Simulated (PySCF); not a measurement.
Metal–ligand bonds in Zr(F)3–Y. Isolated molecules, 0 K electronic values unless said otherwise. One relaxed conformer stands for each flexible species; it need not be the lowest. Multiplicities are imposed; where one is given, others were not computed. Strings in code marks are SMILES.

The HOMO–LUMO gap from two functionals at the same geometries (TPSS-D3(BJ)/def2-SVP), both in PySCF: PBE-D3(BJ)/def2-TZVP and TPSSh-D3(BJ)/def2-TZVP. 

```
species                    TPSSh-D3(BJ)/def2-TZVP (eV)
-------------------------  ---------------------------
Y = Cl ([Zr(F)3(Cl)])                             6.85
Y = F                                             9.17
Y = Br ([Zr(F)3(Br)])                             6.13
Y = NH2 ([Zr(F)3(NH2)])                           5.71
Y = CH3 ([Zr(F)3(CH3)])                           5.82
Y = OCH3 ([Zr(F)3(OCH3)])                         7.18
```

Q: What does PBE-D3(BJ)/def2-TZVP give for each?

A: 
- Y = Cl ([Zr(F)3(Cl)]): 5.75
- Y = F: 7.78
- Y = Br ([Zr(F)3(Br)]): 5.10
- Y = NH2 ([Zr(F)3(NH2)]): 4.60
- Y = CH3 ([Zr(F)3(CH3)]): 4.74
- Y = OCH3 ([Zr(F)3(OCH3)]): 5.98
Over these rows, drawn at random from the members with no instability flagged (it was tested for open shells, ions and some series alone), PBE minus TPSSh-D3(BJ): mean -1.15 eV, from -1.39 eV to -1.03 eV.
